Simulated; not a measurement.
All-electron atom: Sb3+ in [Kr] 4d10 5s2.

All-electron calculation, scalar-relativistic Kohn-Sham, PW91, spin-polarised, spherical densities, finite nucleus; Fermi nuclear charge, rms radius 4.6802 fm. Program: a radial shooting solver on a logarithmic mesh with Libxc functionals.

Energy parts (eV):
total: -176340.813
kinetic: 184424.497
electron-nucleus: -425040.151
Hartree: 68907.214
exchange-correlation: -4632.374

Orbitals (lengths in bohr, moments of r in powers of bohr):
\begin{tabular}{lrrrrr}
orbital & occ. & eigenvalue (eV) & <r^2> & <r> & <1/r> \\ \hline
1s & 2 & -30337.42 & 0.001094 & 0.02842 & 54.32 \\
2s & 2 & -4641.868 & 0.01773 & 0.1226 & 12.41 \\
2p & 6 & -4170.813 & 0.01401 & 0.1071 & 11.92 \\
3s & 2 & -933.8819 & 0.1249 & 0.3306 & 4.422 \\
3p & 6 & -780.2967 & 0.1254 & 0.3288 & 4.209 \\
3d & 10 & -545.7709 & 0.1106 & 0.3054 & 3.977 \\
4s & 2 & -178.3658 & 0.7063 & 0.7904 & 1.759 \\
4p & 6 & -131.3098 & 0.8270 & 0.8513 & 1.603 \\
4d & 10 & -62.8598 & 1.223 & 1.020 & 1.303 \\
5s & 2 & -39.0249 & 4.573 & 2.019 & 0.6424 \\
\end{tabular}

The highest occupied level is 5s at -39.025 eV. Summed over all electrons, <r^2> = 29.98 bohr^2, which gives a Langevin (diamagnetic) susceptibility term of -23.7 x 10^-6 cm^3/mol. The electron density at the nucleus is 2.152e+05 e/bohr^3 (large components only).

Timing: the run behind this needed 0.21 s (wall time) on one thread (processor not recorded).
